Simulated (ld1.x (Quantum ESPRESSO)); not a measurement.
# Cm, TM: configuration errors across variants

Cm, norm-conserving Troullier–Martins (Kleinman–Bylander form), made with ld1.x (Quantum ESPRESSO) 7.5 (LDA (PZ), scalar-relativistic). Core [Xe] 4f14 5d10 6s2, reference 5f7 6p6 6d1 7s2 7p0. Waves: 7s (bound): rc 3.15 bohr; 6p (bound): rc 2.95 bohr; 6d (bound): rc 3.20 bohr; 5f (bound): rc 1.20 bohr. Local part: all-electron potential smoothed inside 2.35 bohr (lloc = -1). Core correction: Bessel-smoothed model core inside 0.90 bohr.

All-electron excitation energies from the reference (eV): (1) 5f7 6p6 6d1 7s1 7p0 7.386; (2) 5f7 6p6 6d1 7s0 7p0 20.532; (3) 5f7 6p6 6d0 7s0 7p0 39.526; (4) 5f6 6p6 6d0 7s0 7p0 78.121; (5) 5f7 6p6 6d0 7s2 7p0 5.419; (6) 5f7 6p6 6d1 7s1.5 7p0 3.007; (7) 5f7 6p5 6d1 7s2 7p0 30.791; (8) 5f7 6p6 6d1 7s2 7p0 spin -6.751; (9) 5f7 6p6 6d1 7s1 7p0 spin -0.066.

Spin tests fill each open shell by Hund’s rule, majority spin first.

Tests that are not counted but printed errors over 1 eV. “all radii but the core radius scaled by about 1.12 (s 3.54, p 3.32, d 3.60, f 1.34 bohr); local potential all-electron potential smoothed inside 2.64 bohr (lloc = -1)”: 5f7 6p5 6d1 7s2 7p0 (solver errors, printed error -1507 eV). “all radii but the core radius scaled by about 1.25 (s 3.94, p 3.68, d 4.00, f 1.50 bohr); local potential all-electron potential smoothed inside 2.94 bohr (lloc = -1)”: 5f7 6p6 6d1 7s1 7p0 (spin-polarised) (solver errors, printed error -1931 eV); 5f7 6p6 6d0 7s2 7p0 (solver errors, printed error -1651 eV); 1 more. “all radii but the core radius scaled by about 1.33 (s 4.18, p 3.92, d 4.26, f 1.60 bohr); local potential all-electron potential smoothed inside 3.12 bohr (lloc = -1)”: 5f7 6p6 6d1 7s1 7p0 (solver errors, printed error -1973 eV); 5f7 6p6 6d1 7s2 7p0 (spin-polarised) (solver errors, printed error -1737 eV); 2 more.

A true bound ghost makes a file unfit for plane-wave use even where its test errors are small: the radial tests pick states by their node count and pass the ghost by. Where a test does run into it, the solver fails or the error is huge.

Errors AE − PS in meV (a dash: test not solved or not reliable):

| change | (1) | (2) | (3) | (4) | (5) | (6) | (7) | (8) | (9) | bound ghosts |
| --- | --- | --- | --- | --- | --- | --- | --- | --- | --- | --- |
| base | -6.0 | -27 | -38 | +206 | -0.5 | -2.3 | -106 | +154 | +110 | s |
| all radii but the core radius scaled by about 0.80 (s 2.50, p 2.36, d 2.54, f 0.96 bohr); local potential all-electron potential smoothed inside 1.88 bohr (lloc = -1) | -3.4 | -18 | -36 | +102 | +10 | -1.8 | -4.5 | +96 | +69 | s |
| all radii but the core radius scaled by about 0.90 (s 2.82, p 2.64, d 2.86, f 1.08 bohr); local potential all-electron potential smoothed inside 2.10 bohr (lloc = -1) | -5.1 | -25 | -41 | +211 | +4.7 | -2.0 | -61 | +125 | +86 | s |
| all radii but the core radius scaled by about 1.12 (s 3.54, p 3.32, d 3.60, f 1.34 bohr); local potential all-electron potential smoothed inside 2.64 bohr (lloc = -1) | -6.8 | -29 | -40 | +375 | -0.3 | -2.4 | – | +214 | +171 | s |
| all radii but the core radius scaled by about 1.25 (s 3.94, p 3.68, d 4.00, f 1.50 bohr); local potential all-electron potential smoothed inside 2.94 bohr (lloc = -1) | -13 | -43 | -68 | +72 | – | -3.9 | – | +270 | – | s |
| all radii but the core radius scaled by about 1.33 (s 4.18, p 3.92, d 4.26, f 1.60 bohr); local potential all-electron potential smoothed inside 3.12 bohr (lloc = -1) | – | -69 | -104 | -73 | – | +8.9 | – | – | +544 | s |

Q: Give the same row for: all radii but the core radius scaled by about 1.04 (s 3.28, p 3.06, d 3.32, f 1.24 bohr); local potential all-electron potential smoothed inside 2.44 bohr (lloc = -1).

A: -6.1, -27, -38, +178, -1.0, -2.3, -116, +162, +119; bound ghosts: s.

Time and hardware: 7 timed runs behind this needed 2.7 to 4.3 s of wall time each (median 2.7 s), on one thread (processor not recorded).
